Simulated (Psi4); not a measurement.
The Psi4 input:
```
memory 2 GB

molecule mol {
1 3
P     0.000000    0.000000    0.000000
}

set {
  basis cc-pvtz
  reference uks
  scf_type pk
  puream true
  d_convergence 1e-8
  dft_radial_points 99
  dft_spherical_points 590
}

energy('wb97m-v')
print_variables()
```

**Question.** What is the computed total energy (WB97M-V/cc-pVTZ in Psi4 1.11)?

**Answer.** -340.8706 Eh

**Question.** Give the <S^2> at the level WB97M-V/cc-pVTZ.

**Answer.** 2.002

**Question.** What number of basis functions does WB97M-V/cc-pVTZ give?

**Answer.** 34

These values belong to the state on which the SCF converged, which isn't shown to be the lowest.
